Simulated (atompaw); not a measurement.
How hard is this nobelium (No) PAW (atompaw) potential?

```json
{
  "Element": "nobelium",
  "Generator": "atompaw 4.2.0.5",
  "Type": "PAW",
  "Functional": "PBE",
  "Relativity": "scalar-relativistic",
  "Frozen core": "[Xe] 4f14 5d10 5f13",
  "Valence charge": "11",
  "Reference configuration": "6s2 6p6 6d1 7s2 7p0",
  "Partial waves": "6s (bound): rc 1.35 bohr; 7s (bound): rc 1.75 bohr; 6p (bound): rc 2.25 bohr; 7p (bound, empty): rc 2.90 bohr; 6d (bound): rc 2.90 bohr; 6d channel at 5.1 Ry: rc 2.90 bohr",
  "Local potential": "bessel scheme, radius 2.10 bohr",
  "Core correction": "smooth core density matched at 1.80 bohr",
  "Augmentation charge": "sinc compensation charge, radius 2.30 bohr; PAW radius 2.90 bohr; waves and projectors: custom rrkj vanderbiltortho"
}
```

The pseudo-atom Hamiltonian at the reference potential is diagonalised in spherical Bessel functions j_l(qr) that vanish at 20 bohr, with q² up to the cutoff. All-electron valence levels (Ry): 6s -5.0504, 7s -0.3735, 6p -2.1500, 7p -0.0814, 6d -0.1028.

Q: How do the lowest levels (Ry) of each channel move with the cutoff, and are there ghosts?

A:

| cutoff (Ry) | s #1 | s #2 | s #3 | p #1 | p #2 | p #3 | d #1 | d #2 | f #1 | Σ f·Δε (mRy) |
| --- | --- | --- | --- | --- | --- | --- | --- | --- | --- | --- |
| 8 | -4.9820 | -0.3471 | -0.0074 | -2.1065 | -0.0513 | 0.0580 | -0.0924 | 0.0518 | 0.0937 | 460.6 |
| 10 | -5.0271 | -0.3585 | -0.0088 | -2.1233 | -0.0580 | 0.0546 | -0.1014 | 0.0509 | 0.0937 | 238.1 |
| 12 | -5.0433 | -0.3650 | -0.0096 | -2.1385 | -0.0692 | 0.0496 | -0.1027 | 0.0508 | 0.0937 | 100.1 |
| 18 | -5.0486 | -0.3715 | -0.0103 | -2.1495 | -0.0808 | 0.0452 | -0.1028 | 0.0508 | 0.0937 | 10.5 |
| 21 | -5.0486 | -0.3724 | -0.0104 | -2.1495 | -0.0809 | 0.0451 | -0.1028 | 0.0508 | 0.0937 | 8.3 |
| 25 | -5.0486 | -0.3730 | -0.0105 | -2.1498 | -0.0812 | 0.0450 | -0.1028 | 0.0508 | 0.0937 | 5.5 |
| 30 | -5.0488 | -0.3734 | -0.0105 | -2.1499 | -0.0812 | 0.0450 | -0.1028 | 0.0508 | 0.0937 | 3.7 |
| 35 | -5.0492 | -0.3735 | -0.0105 | -2.1500 | -0.0813 | 0.0450 | -0.1028 | 0.0508 | 0.0937 | 2.5 |
| 45 | -5.0499 | -0.3735 | -0.0106 | -2.1500 | -0.0813 | 0.0450 | -0.1028 | 0.0508 | 0.0937 | 0.9 |
| 50 | -5.0499 | -0.3735 | -0.0106 | -2.1500 | -0.0813 | 0.0450 | -0.1028 | 0.0508 | 0.0937 | 0.8 |
| 55 | -5.0499 | -0.3735 | -0.0106 | -2.1500 | -0.0813 | 0.0450 | -0.1028 | 0.0508 | 0.0937 | 0.7 |
| 400 | -5.0503 | -0.3735 | -0.0106 | -2.1500 | -0.0813 | 0.0450 | -0.1028 | 0.0508 | 0.0937 | 0.0 |

Result: no extra level below or beside the all-electron valence levels (s, p, d, f tested); 10 mRy is reached at 21 Ry and 1 mRy at 45 Ry.

The atompaw run behind this took 18 s of wall time on one thread (processor not recorded).
